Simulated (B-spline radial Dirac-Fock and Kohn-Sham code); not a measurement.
**Ionisation of each subshell: At⁶⁵⁺**

System: the At⁶⁵⁺ ion, [Ar] 3d2; nuclear rms radius 5.5391 fm (A = 210).

Input file task.json (cfg lists n, l and occupation; rrms is the nuclear radius in fm):

```json
{"items": [{
  "Z": 85,
  "q": 65,
  "cfg": [[1, 0, 2], [2, 0, 2], [2, 1, 6], [3, 0, 2], [3, 1, 6], [3, 2, 2]],
  "A": 210,
  "rrms": 5.5391,
  "do": ["binding"]
}]}
```

Run with: `python xray_run.py task.json out`

Model: Dirac-Fock energy differences between relaxed states, corrected for Breit and QED terms. Program: a B-spline atomic structure program. Electron correlation is not included. Energies are counted from the vacuum level.

All terms are in eV, carry their sign (relaxation lowers the binding energy) and add up to the binding energy; ⟨r⟩ is the mean radius of the orbital in the initial state.

| subshell | −ε (Koopmans) | relaxation | Breit | QED | binding energy | ⟨r⟩ (bohr) |
| --- | --- | --- | --- | --- | --- | --- |
| 1s | 101443.8 | -41.71 | -367.32 | -193.96 | 100840.8 | 0.015 |
| 2s | 22535.8 | -10.84 | -44.38 | -31.13 | 22449.4 | 0.063 |
| 2p1/2 | 21869.4 | -14.21 | -70.92 | -1.57 | 21782.7 | 0.052 |
| 2p3/2 | 19228.2 | -11.25 | -39.40 | -3.90 | 19173.6 | 0.061 |
| 3s | 8698.0 | -1.46 | -10.41 | -8.24 | 8677.9 | 0.157 |
| 3p1/2 | 8421.3 | -1.86 | -16.91 | -0.76 | 8401.8 | 0.147 |
| 3p3/2 | 7741.5 | -1.42 | -9.28 | -1.27 | 7729.5 | 0.161 |
| 3d | 7322.9 | -1.95 | -5.38 | 0.19 | 7315.7 | 0.142 |

For the deepest level, K (1s), the Breit terms make up -0.364 % of the binding energy, QED -0.192 % and orbital relaxation -0.041 %.

Going to the tabulated ground configuration of the next ion removes an electron from M4,5 (3d), computed at 7315.7 eV. NIST lists 7410 ± 30 eV as the ionisation energy of this species (theoretical), +94.26 eV from the computed value. Where a p, d or f shell is open in either ion the computed value averages over both j values and all terms, while the table refers to the lowest levels; that difference holds spin-orbit splitting (largest in heavy or highly charged ions), term energies where several electrons share open shells, and correlation, and it can reach 10 % or more.
